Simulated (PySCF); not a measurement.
## A survey of ²⁹Si NMR shifts

Theory: GFN2-xTB geometry, σ from GIAO-PBE0/pcSseg-1, in PySCF 2.14 (no solvent model, no relativistic terms, single conformer, averaged over atoms made equivalent by symmetry, fast rotation or ring inversion).

Shieldings were converted by a linear fit to measured shifts: ²⁹Si (scatter 8.9 ppm rms, 25.8 ppm with the 6 outliers that the fit left out vs TMS, solution or neat liquid). A few per cent of atoms miss by over 2 rms, more outside the fitted compound classes.

Q: Give the ²⁹Si shifts of `CC(=O)N[Si]1(C#N)[SiH2]C[SiH2]1`, `[SiH3]O[SiH]1OCCCO1`, `O1[SiH2][SiH2][SiH2][SiH2][SiH2]1`, `C[C@@H](CC(Cl)Cl)[C@@H](F)[SiH3]`.

A: 
```json
{"compound": "[CH3:1][C:2](=[O:3])[NH:4][Si:5]1([C:6]#[N:7])[SiH2:8][CH2:9][SiH2:10]1", "environment": "Si5: silicon bonded to C, N, 2 Si, in a 4-membered ring", "δ (ppm)": "-32.5"}
{"compound": "[CH3:1][C:2](=[O:3])[NH:4][Si:5]1([C:6]#[N:7])[SiH2:8][CH2:9][SiH2:10]1", "environment": "Si8/10: silicon bonded to C, Si, 2 H, in a 4-membered ring (×2)", "δ (ppm)": "-35.3"}
{"compound": "[SiH3:1][O:2][SiH:3]1[O:4][CH2:5][CH2:6][CH2:7][O:8]1", "environment": "Si1: silicon bonded to O, 3 H", "δ (ppm)": "-44.5"}
{"compound": "[SiH3:1][O:2][SiH:3]1[O:4][CH2:5][CH2:6][CH2:7][O:8]1", "environment": "Si3: silicon bonded to 3 O, H, in a 6-membered ring", "δ (ppm)": "-66.2"}
{"compound": "[O:1]1[SiH2:2][SiH2:3][SiH2:4][SiH2:5][SiH2:6]1", "environment": "Si2/6: silicon bonded to O, Si, 2 H, in a 6-membered ring (×2)", "δ (ppm)": "-28.5"}
{"compound": "[O:1]1[SiH2:2][SiH2:3][SiH2:4][SiH2:5][SiH2:6]1", "environment": "Si4: silicon bonded to 2 Si, 2 H, in a 6-membered ring", "δ (ppm)": "-114.8"}
{"compound": "[O:1]1[SiH2:2][SiH2:3][SiH2:4][SiH2:5][SiH2:6]1", "environment": "Si3/5: silicon bonded to 2 Si, 2 H, in a 6-membered ring (×2)", "δ (ppm)": "-121.7"}
{"compound": "C[C@@H](CC(Cl)Cl)[C@@H](F)[SiH3]", "environment": "silicon bonded to C, 3 H", "δ (ppm)": "-67.9"}
```

Q: Order these by ²⁹Si shift, lowest first.
A. CC[C@](C)(CF)[SiH](Cl)Cl
B. C[Si@@](N)(O)NCCC#N
C. COC1=C(C)C=C([SiH3])[P@H]1=O

A: C (-73.2 ppm, silicon bonded to C, 3 H), B (-26.8 ppm, silicon bonded to C, 2 N, O), A (10.1 ppm, silicon bonded to C, 2 Cl, H).

Run times: 7 timed runs behind this (PBE0/pcSseg-1 NMR shielding; inputs of 16 to 21 atoms) needed 28 s to 2.4 min of wall time each (median 71 s), on one thread of various Arm Neoverse and Intel Xeon processors. The hosts were shared with other jobs.
